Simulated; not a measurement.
Computed order of ionisation of livermorium. At each step one electron was removed from each of the four highest sub-shells of the ion before, moves of one valence electron (up to charge 6) and the configuration listed by NIST were tried, and the lowest configuration was kept. Level of theory: Dirac Kohn-Sham, BLYP, spin-unpolarised, spherical densities, finite nucleus; Fermi nuclear charge, rms radius of each element as measured or else 0.836 A^(1/3) + 0.57 fm (a radial shooting solver on a logarithmic mesh with Libxc functionals). Sub-shells are occupied by j as written (lower j first in brackets).

species             lowest configuration found  margin to the next tried (eV)  IE (eV)
Lv28+                  [Hg] 5f(5/2: 6, 7/2: 2)                         10.890   792.61
Lv29+                  [Hg] 5f(5/2: 6, 7/2: 1)                         11.138   831.21
Lv30+                  [Hg] 5f(5/2: 6, 7/2: 0)                         11.388   881.97
Lv31+                  [Hg] 5f(5/2: 5, 7/2: 0)                          0.578   916.94
Lv32+    [Xe] 4f14 5d10 5f(5/2: 5, 7/2: 0) 6s1                          5.180   948.08
Lv33+        [Xe] 4f14 5d10 5f(5/2: 5, 7/2: 0)                          8.809   991.94
Lv34+        [Xe] 4f14 5d10 5f(5/2: 4, 7/2: 0)                         217.17   1033.4
Lv35+        [Xe] 4f14 5d10 5f(5/2: 3, 7/2: 0)                         217.81   1075.3
Lv36+        [Xe] 4f14 5d10 5f(5/2: 2, 7/2: 0)                         218.40   1117.7
Lv37+        [Xe] 4f14 5d10 5f(5/2: 1, 7/2: 0)                         218.94   1160.6
Lv38+                           [Xe] 4f14 5d10                         219.44   1423.9
Lv39+             [Xe] 4f14 5d(3/2: 4, 5/2: 5)                         48.199   1468.7

Spin polarisation and multiplet splitting are left out, so open shells lie too high by an amount that depends on their filling.

Run times: 13 timed runs behind this took 0.12 to 0.16 s of wall time each (median 0.14 s), on one thread (processor not recorded).
